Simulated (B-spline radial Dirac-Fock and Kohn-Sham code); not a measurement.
# Bk⁶⁶⁺: L2-M23M23 lines in intermediate coupling

System: berkelium as Bk⁶⁶⁺ in the configuration [Ar] 3d10 4s2 4p1.

Input of the calculation (task.json; shells as n, l, electrons):

```json
{"items": [{
  "Z": 97,
  "q": 66,
  "cfg": [[1, 0, 2], [2, 0, 2], [2, 1, 6], [3, 0, 2], [3, 1, 6], [3, 2, 10], [4, 0, 2], [4, 1, 1]],
  "A": 247,
  "rrms": 5.8153,
  "do": ["binding", "quiet", "double"]
}]}
```

Run with: `python xray_run.py task.json out`

The computed values come from a radial atomic solver: ΔSCF Dirac-Fock with Breit, self-energy and vacuum polarisation, finite nucleus, configuration average. The two-hole levels come from diagonalising the Coulomb interaction among the jj configurations; intensities are independent-particle Coulomb rates. Kinetic energies are from the vacuum level. Correlation and solid-state effects are left out. Open outer shells are spectators and are not coupled to the holes.

```csv
kinetic energy (eV),J,leading jj holes (weight),leading LS term (weight)
8075.3,0,M2M2 (1.00),³P0 (0.66)
9314.5,2,M2M3 (1.00),¹D2 (0.67)
9327.9,1,M2M3 (1.00),³P1 (1.00)
10525.2,0,M3M3 (1.00),¹S0 (0.66)
10552.4,2,M3M3 (1.00),³P2 (0.67)
```

The intensity is shared as follows: 9314.5 eV 47.7 %, 8075.3 eV 29.2 %, 9327.9 eV 22.1 %, 10525.2 eV 0.6 %, 10552.4 eV 0.4 %.

The strongest line, by its leading LS label ¹D2, lies at 9314.5 eV. The mean weight of the leading component is 1.00 in jj and 0.73 in LS coupling, so jj labels describe these levels better.
